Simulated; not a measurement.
The numbers below are computed, except where a source is named.
All-electron atom: neutral einsteinium in [Rn] 5f11 7s2. Level of theory: scalar-relativistic Kohn-Sham, SCAN, spin-unpolarised, spherical densities, finite nucleus; meta-GGA in the generalised Kohn-Sham scheme; Fermi nuclear charge, rms radius 5.85 fm (estimated from 0.836 A^(1/3) + 0.57 fm) (a radial shooting solver on a logarithmic mesh with Libxc functionals).

Normalised radial functions P(r) = r R(r), r in bohr:

r,5p,6p
0.0009642,0.0071,0.0027
0.001131,0.0092,0.0034
0.001338,0.0119,0.0045
0.001571,0.0153,0.0057
0.001843,0.0196,0.0073
0.002163,0.0251,0.0094
0.002538,0.0321,0.0120
0.002979,0.0410,0.0153
0.003496,0.0521,0.0195
0.004102,0.0661,0.0247
0.004814,0.0835,0.0312
0.005649,0.1049,0.0393
0.006683,0.1324,0.0495
0.007842,0.1638,0.0613
0.009203,0.2006,0.0750
0.0108,0.2426,0.0907
0.01267,0.2887,0.1079
0.01487,0.3370,0.1260
0.01745,0.3836,0.1433
0.02048,0.4230,0.1580
0.02404,0.4474,0.1670
0.02821,0.4470,0.1666
0.0331,0.4109,0.1529
0.03916,0.3236,0.1199
0.04595,0.1878,0.0688
0.05392,0.0038,-0.0003
0.06328,-0.2106,-0.0805
0.07426,-0.4199,-0.1583
0.08714,-0.5744,-0.2148
0.1023,-0.6167,-0.2283
0.12,-0.5017,-0.1820
0.1408,-0.2207,-0.0735
0.1653,0.1783,0.0775
0.1955,0.5997,0.2321
0.2294,0.8524,0.3157
0.2692,0.8299,0.2877
0.3159,0.4881,0.1358
0.3708,-0.1002,-0.1008
0.4351,-0.7565,-0.3352
0.5106,-1.2684,-0.4643
0.5992,-1.4963,-0.4189
0.7031,-1.4121,-0.1969
0.8251,-1.1066,0.1423
0.9683,-0.7301,0.5007
1.145,-0.3950,0.7834
1.344,-0.1838,0.9093
1.577,-0.0709,0.8921
1.851,-0.0222,0.7684
2.172,-0.0057,0.5889
2.549,-0.0011,0.4019
2.992,-0.0002,0.2441
3.511,0.0000,0.1322
4.12,0.0000,0.0642
4.835,0.0000,0.0272
5.719,0.0000,0.0095
6.711,0.0000,0.0029
7.876,0.0000,0.0007
9.242,0.0000,0.0002
10.85,0.0000,0.0000
12.73,0.0000,0.0000

5p: eigenvalue -276.30 eV, 3 radial nodes at r = 0.0541, 0.154, 0.362 bohr, <r> = 0.654 bohr, 90 % of the charge inside 0.928 bohr. 6p: eigenvalue -24.945 eV, 4 radial nodes at r = 0.0539, 0.153, 0.348, 0.775 bohr, <r> = 1.64 bohr, 90 % of the charge inside 2.40 bohr.

Timing: the calculation behind this needed 1.4 s of wall time on one thread (processor not recorded).
